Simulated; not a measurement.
Task: The mean radii <r> (bohr) of the occupied orbitals of an atom or ion are listed with their occupations. Calculated with a radial shooting solver on a logarithmic mesh with Libxc functionals: scalar-relativistic Kohn-Sham, LDA (Slater exchange, Perdew-Wang correlation), spin-polarised, spherical densities, point nucleus.

| orbital | occ. | <r> |
|---|---|---|
| 1s up | 1 | 0.01158 |
| 1s down | 1 | 0.01158 |
| 2s up | 1 | 0.04859 |
| 2s down | 1 | 0.04859 |
| 2p up | 3 | 0.04693 |
| 2p down | 3 | 0.04693 |
| 3s up | 1 | 0.1259 |
| 3s down | 1 | 0.1259 |
| 3p up | 3 | 0.1329 |
| 3p down | 3 | 0.1329 |
| 3d up | 5 | 0.1216 |
| 3d down | 5 | 0.1216 |
| 4s up | 1 | 0.2699 |
| 4s down | 1 | 0.2699 |
| 4p up | 3 | 0.2962 |
| 4p down | 3 | 0.2962 |
| 4d up | 5 | 0.3058 |
| 4d down | 5 | 0.3058 |
| 4f up | 7 | 0.2946 |
| 4f down | 7 | 0.2946 |
| 5s up | 1 | 0.5441 |
| 5s down | 1 | 0.5438 |
| 5p up | 3 | 0.6203 |
| 5p down | 3 | 0.6199 |
| 5d up | 5 | 0.7131 |
| 5d down | 5 | 0.7128 |
| 6s up | 1 | 1.177 |
| 6s down | 1 | 1.179 |
| 6p up | 3 | 1.481 |
| 6p down | 3 | 1.479 |
| 5f up | 7 | 0.9803 |
| 5f down | 5 | 0.9821 |
| 7s up | 1 | 2.939 |
| 7p up | 2 | 3.923 |

Name the element and its charge. Open shells, if any, are filled with parallel spins first.

Result: Z = 102, nobelium, charge +1: No+ in [Rn] 5f12 7s1 7p2. The 1s radius gives Z: for a bare nucleus <r> = (2 gamma + 1)/(2Z) with gamma = sqrt(1 - (Z/c)^2), 0.01145 bohr for Z = 102, and screening makes it slightly larger (0.01158 here). The occupations add up to 101, and the charge is Z minus that.

Cost: the calculation behind this took 0.41 s of wall time on one thread (processor not recorded).
